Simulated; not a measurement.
All-electron atom: Ra XIII in [Xe] 4f14 5d8.

Method: scalar-relativistic Kohn-Sham, PBEsol, spin-polarised, spherical densities, point nucleus; open shells are filled with parallel spins first (spin-orbit coupling, left out, can overturn this in heavy ions); computed with a radial shooting solver on a logarithmic mesh with Libxc functionals.

Energy parts (eV):
| part | energy |
|---|---|
| total | -678316.49 |
| kinetic | 784928.04 |
| electron-nucleus | -1692577.60 |
| Hartree | 240854.23 |
| exchange-correlation | -11521.15 |

Orbitals (lengths in bohr, moments of r in powers of bohr; r(90%) holds 90 % of the orbital's charge):
| orbital | occ. | eigenvalue (eV) | r(90%) | <1/r> |
|---|---|---|---|---|
| 1s up | 1 | -104402.4 | 0.0268 | 113.8 |
| 1s down | 1 | -104402.4 | 0.0268 | 113.8 |
| 2s up | 1 | -19342.95 | 0.0954 | 26.77 |
| 2s down | 1 | -19342.58 | 0.0954 | 26.77 |
| 2p up | 3 | -16322.21 | 0.0922 | 22.83 |
| 2p down | 3 | -16321.89 | 0.0922 | 22.83 |
| 3s up | 1 | -4939.839 | 0.232 | 9.894 |
| 3s down | 1 | -4939.662 | 0.232 | 9.894 |
| 3p up | 3 | -4091.656 | 0.241 | 8.773 |
| 3p down | 3 | -4091.465 | 0.241 | 8.773 |
| 3d up | 5 | -3307.147 | 0.226 | 8.181 |
| 3d down | 5 | -3306.857 | 0.226 | 8.181 |
| 4s up | 1 | -1352.629 | 0.492 | 4.301 |
| 4s down | 1 | -1352.273 | 0.492 | 4.300 |
| 4p up | 3 | -1074.964 | 0.532 | 3.819 |
| 4p down | 3 | -1074.623 | 0.532 | 3.819 |
| 4d up | 5 | -779.1978 | 0.568 | 3.449 |
| 4d down | 5 | -778.7981 | 0.568 | 3.449 |
| 4f up | 7 | -459.4817 | 0.602 | 3.096 |
| 4f down | 7 | -459.0302 | 0.601 | 3.098 |
| 5s up | 1 | -424.4471 | 1.02 | 1.919 |
| 5s down | 1 | -422.6758 | 1.02 | 1.923 |
| 5p up | 3 | -339.3740 | 1.14 | 1.675 |
| 5p down | 3 | -337.3522 | 1.14 | 1.678 |
| 5d up | 5 | -244.3621 | 1.34 | 1.412 |
| 5d down | 3 | -242.2369 | 1.34 | 1.412 |
| 6s up | 0 | -187.2508 | 1.95 | 0.9561 |
| 6s down | 0 | -185.9255 | 1.96 | 0.9510 |
| 6p up | 0 | -158.3752 | 2.18 | 0.8455 |
| 6p down | 0 | -157.3369 | 2.19 | 0.8408 |

The highest occupied level is 5d down at -242.24 eV. Spin moment in Bohr magnetons: 2. For comparison, the ionisation energy in NIST's Atomic Spectra Database is 250 eV (theoretical). In exact Kohn-Sham theory the highest level is minus the ionisation energy, but local and semilocal functionals leave it too shallow, through self-interaction and a potential that decays too fast; potentials with the right tail come closer. The density falls to 0.001 e/bohr^3 at r = 2.17 bohr.

Timing: the calculation behind this took 0.46 s (wall time) on one thread (processor not recorded).
